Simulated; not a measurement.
All-electron atom: Fr22+ in [Kr] 4d10 4f14 5s2 5p3.

Calculated with a radial shooting solver on a logarithmic mesh with Libxc functionals: non-relativistic Kohn-Sham, PBE, spin-polarised, spherical densities, point nucleus; open shells are filled with parallel spins first (spin-orbit coupling, left out, can overturn this in heavy ions); relativity is left out, which matters for an element this heavy.

Energy parts (hartree):
part                       energy
total                 -22296.1054
kinetic                22292.1821
electron-nucleus      -51699.4423
Hartree                 7489.7018
exchange-correlation    -378.5471

Orbitals (lengths in bohr, moments of r in powers of bohr; r(90%) holds 90 % of the orbital's charge):
orbital  occ.  eigenvalue (hartree)  r(90%)
1s up       1             -3304.840  0.0309
1s down     1             -3304.813  0.0309
2s up       1             -581.2779   0.112
2s down     1             -581.2648   0.112
2p up       3             -561.8710  0.0992
2p down     3             -561.8483  0.0992
3s up       1             -156.8460   0.265
3s down     1             -156.8302   0.265
3p up       3             -147.4825   0.257
3p down     3             -147.4626   0.257
3d up       5             -130.0195   0.232
3d down     5             -130.0000   0.232
4s up       1             -51.23291   0.557
4s down     1             -51.19745   0.557
4p up       3             -46.99827   0.564
4p down     3             -46.95982   0.563
4d up       5             -39.14113   0.575
4d down     5             -39.09967   0.574
4f up       7             -28.35062   0.587
4f down     7             -28.30601   0.585
5s up       1             -23.11580    1.07
5s down     1             -22.87259    1.07
5p up       3             -21.38606    1.10
5p down     0             -21.14288    1.10

The highest occupied level is 5p up at -581.94 eV. Virial ratio -V/T = 2.00018. The density falls to 0.001 e/bohr^3 at r = 1.69 bohr.

The run behind this took 0.21 s (wall time) on one thread (processor not recorded).
